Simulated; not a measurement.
Isomers of C$_{12}$H$_{16}$S$_{2}$V (doublet), relaxed with r2SCAN-D4/def2-SVP; total energies from the program at PBE0-D4/def2-TZVP.

```csv
isomer,description,energy (Eh)
A,V(C5H4Me)2(SH)2 (C12H16S2V),-2206.55878
B,VCp2(SMe)2 (C12H16S2V),-2206.53302
```

Single mean-field runs in def2-TZVP are fitted with def2-universal-jkfit.

Problem. Work out the relative energies (1 Eh = 2625.5 kJ/mol) and the Boltzmann populations at 800 K from electronic energies alone (R = 8.314 J/mol/K).

Solution. ΔE: A 0.0, B 67.6 kJ/mol. RT = 6.65 kJ/mol. Factors exp(−ΔE/RT): A 1, B 3.85e-05; sum 1.000. Populations: A 100.0 %, B 0.0 %. Zero-point energy, vibrational entropy and symmetry numbers are left out and can shift these; an error of 4 kJ/mol changes a ratio by a factor of 1.8. Over the other density-functional and correlated levels in def2 sets, the gap between A and B ranges from 2 to 87 kJ/mol.

Run times: of two timed runs behind this (PBE0-D4/def2-TZVP single point; inputs of 31 atoms), the shorter took 6 s of wall time and the longer 7 s, on one NVIDIA H100 GPU, with 2 threads of AMD EPYC 7R13. The hosts and some GPUs were shared, and the program was a development build.
